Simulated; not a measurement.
Consider the cleavage of the Si–Ge bond: `C[SiH2][GeH2][F]` + `BN` → `BN[SiH2]C` + `[F][GeH3]`.

Isolated molecules relaxed with PBE0-D4/def2-TZVP; ΔE leaves out vibrations. CCSD(T)/CBS is the MP2 limit (def2-TZVPP, def2-QZVPP) plus CCSD(T) − MP2 in def2-TZVPP, frozen cores. This one scheme is used for every species. DFT in def2-TZVPP. For Ge outer-core shells are correlated without core-valence functions, which leaves a few kJ/mol of doubt a bond. Scalar relativity is left out up to krypton. Each species was taken in one conformer, which may not be the lowest.

Problem. Is it downhill or uphill in electronic energy at CCSD(T)/CBS, and by how much? (Best estimate.)

Solution. Computed: Downhill: ΔE = -7.0 kcal/mol.

Problem. What do these levels give: LDA (SPW92), BLYP-D4, PBE0-D4, r2SCAN0-D4, PBE, LC-ωPBE, MP2/def2-SVP, CCSD(T)/def2-SVP, CCSD/def2-TZVPP, HF/def2-QZVPP, MP2/def2-QZVPP, SCS-MP2/def2-QZVPP? (Best estimate.)

Solution. The calculation gave: LDA (SPW92) -3.5, BLYP-D4 -4.9, PBE0-D4 -4.0, r2SCAN0-D4 -6.1, PBE -2.3, LC-ωPBE -5.7, MP2/def2-SVP -8.4, CCSD(T)/def2-SVP -7.2, CCSD/def2-TZVPP -7.7, HF/def2-QZVPP -11.2, MP2/def2-QZVPP -8.5, SCS-MP2/def2-QZVPP -9.1 kcal/mol.

Largest T1 diagnostic among the species: 0.012.

From PBE to PBE0 (25 % exact exchange), in def2-TZVPP and without D4, ΔE moves by −1.6 kcal/mol. Leaving LDA and LC-ωPBE aside and taking each functional with its dispersion term where it has one, the values, not all of them listed here, spread over 5.1 kcal/mol, from BHLYP-D4 to PBE-D4. LDA lies −1.2 kcal/mol from PBE without D4.

Wall times of runs on species here (5 to 12 atoms): BLYP-D4/def2-TZVPP single point (4 runs), 0.6 to 3.6 s each; PBE0-D4/def2-TZVP vibrational analysis (4 runs), 9 s to 3.8 min each. They ran on 2 to 4 threads (processor not recorded). The program was a development build.
